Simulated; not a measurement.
Reactions of `[CH3][Ga]([NH2])[Cl]`.

Isolated molecules relaxed with PBE0-D4/def2-TZVP; ΔE leaves out vibrations. CBS: MP2 limit from def2 TZ/QZ plus the TZ coupled-cluster correction, frozen cores. This one scheme is used for every species. Functionals use def2-TZVPP. B3LYP here is the variant with VWN-RPA as its local correlation; programs differ in this. For Br, Ga outer-core shells are correlated without core-valence functions, which leaves a few kJ/mol of doubt a bond. Scalar relativity is left out up to krypton. One conformer a species, not always the lowest.

```csv
reaction,CCSD(T)/CBS(def2) (kJ/mol)
`[CH3][Ga]([NH2])[Cl]` + CH₃OH → `C[O][Ga]([CH3])[NH2]` + HCl,71
`[CH3][Ga]([NH2])[Cl]` + `CCS` → `C[CH2][Ga]([CH3])[Cl]` + `NS`,119
`[CH3][Ga]([NH2])[Cl]` + `N#CB(N)O` → `[CH3][Ga]([Cl])[C]#N` + `NB(N)O`,-10
`[CH3][Ga]([NH2])[Cl]` + H₂S → `[NH2][Ga]([SH])[Cl]` + CH₄,-91
`[CH3][Ga]([NH2])[Cl]` + `NC(F)O[SiH3]` → `[NH2][Ga]([Cl])[O][SiH3]` + `CC(N)F`,?
`[CH3][Ga]([NH2])[Cl]` + `COB(N)Br` → `C[O][Ga]([CH3])[Cl]` + `NB(N)Br`,22
`[CH3][Ga]([NH2])[Cl]` + `BCOC` → `C[O][Ga]([CH3])[NH2]` + `BCCl`,?
`[CH3][Ga]([NH2])[Cl]` + `CB(N)Br` → `[NH2][Ga]([Cl])[Br]` + `CB(C)N`,-34
`[CH3][Ga]([NH2])[Cl]` + `O[SiH2][SiH](Cl)Cl` → `[NH2][Ga]([Cl])[Cl]` + `C[SiH](Cl)[SiH2]O`,?
`[CH3][Ga]([NH2])[Cl]` + H₂O → `[CH3][Ga]([NH2])[OH]` + HCl,71
```

**Question.** Fill in the missing values. (Estimate.)

**Answer.** The calculation gave: `[CH3][Ga]([NH2])[Cl]` + `NC(F)O[SiH3]` → `[NH2][Ga]([Cl])[O][SiH3]` + `CC(N)F`: -84.4 kJ/mol; `[CH3][Ga]([NH2])[Cl]` + `BCOC` → `C[O][Ga]([CH3])[NH2]` + `BCCl`: +58.1 kJ/mol; `[CH3][Ga]([NH2])[Cl]` + `O[SiH2][SiH](Cl)Cl` → `[NH2][Ga]([Cl])[Cl]` + `C[SiH](Cl)[SiH2]O`: -16.6 kJ/mol.

Largest T1 diagnostic: 0.013, for `N#CB(N)O`.

Wall-clock times of runs on species here (2 to 13 atoms): PBE0-D4/def2-TZVPP single point (29 runs), 0.2 to 15 s each on 2 to 4 threads, plus one NVIDIA H100 GPU for 2 of the runs; PBE0-D4/def2-TZVP vibrational analysis (27 runs), 0.8 s to 3.2 min each on 2 to 4 threads, plus one NVIDIA H100 GPU for 3 of the runs. They ran on various AMD EPYC, Arm Neoverse and Intel Xeon processors (where recorded). Some hosts and some GPUs were shared with other jobs. The program was a development build.
